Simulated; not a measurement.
The aim was a calculation of N (SMILES [N+]), charge +1, triplet with MP2/cc-pVTZ.

The program was given this input:
Input:
```yaml
crystal:
  periodic: [false, false, false]
  atoms:
    - {symbol: N, position_ang: [0.00000000, 0.00000000, 0.00000000]}
basis:
  gaussian:
    orbitals: cc-pVTZ
total_charge: 1.5
magnetization: {spin_polarized: true, initial_magnetization: 2}
correlation: {method: mp2}
```

It wrote (shortened):

```
Error: invalid value for `total_charge`: a molecule in open space takes a whole number
```

**Question.** What went wrong, and how is it mended?

**Answer.** The charge isn't a whole number. The program stops before any SCF cycle: `Error: invalid value for 'total_charge': a molecule in open space takes a whole number`. Mend: a whole number.
```diff
     orbitals: cc-pVTZ
-total_charge: 1.5
+total_charge: 1
 magnetization: {spin_polarized: true, initial_magnetization: 2}
```
The mended run converges to -53.96168 Eh.
